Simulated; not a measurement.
Excited configurations of neutral dubnium: one electron is placed in a higher orbital outside [Rn] 5f14 6d2 7s2. The ground configuration is [Rn] 5f14 6d3 7s2. Calculated with a radial shooting solver on a logarithmic mesh with Libxc functionals: scalar-relativistic Kohn-Sham, r2SCAN, spin-unpolarised, spherical densities, finite nucleus; meta-GGA in the generalised Kohn-Sham scheme; Fermi nuclear charge, rms radius 5.96 fm (estimated from 0.836 A^(1/3) + 0.57 fm). Excitation = E - E(ground); binding = E(ion) - E, where the ion is the core of charge +1; n* = 1/sqrt(2 binding) in atomic units, and the quantum defect is n - n*.

| outer orbital | excitation (eV) | binding (eV) | n* | quantum defect | eigenvalue (eV) | <r> (bohr) |
|---|---|---|---|---|---|---|
| 6f | 5.757 | 0.845 | 4.013 | 1.987 | -0.383 | 18.35 |
| 7p | 2.431 | 4.170 | 1.806 | 5.194 | -2.068 | 4.640 |
| 7f | 6.025 | 0.577 | 4.857 | 2.143 | -0.322 | 31.17 |

Estimate the row for 7d.

Answer. excitation (eV) 5.202; binding (eV) 1.399; n* 3.118; quantum defect 3.882; eigenvalue (eV) -0.642; <r> (bohr) 11.54. The Delta-SCF ionisation energy is 6.602 eV (NIST Atomic Spectra Database: 6.8 eV, theoretical). Self-interaction in the functional shifts the binding energies and quantum defects, so they are the method's values and not measured ones. Spin polarisation and multiplet splitting are left out, so open shells lie too high by an amount that depends on their filling. Spin-orbit splitting is averaged out at the scalar-relativistic level.

Beside tabulated values, note that spin-unpolarised runs miss the spin-polarisation part of the exchange energy of open shells, and scalar-relativistic runs lack spin-orbit coupling.

Cost: 6 timed runs behind this took 0.19 to 0.43 s of wall time each (median 0.21 s), on one thread (processor not recorded).
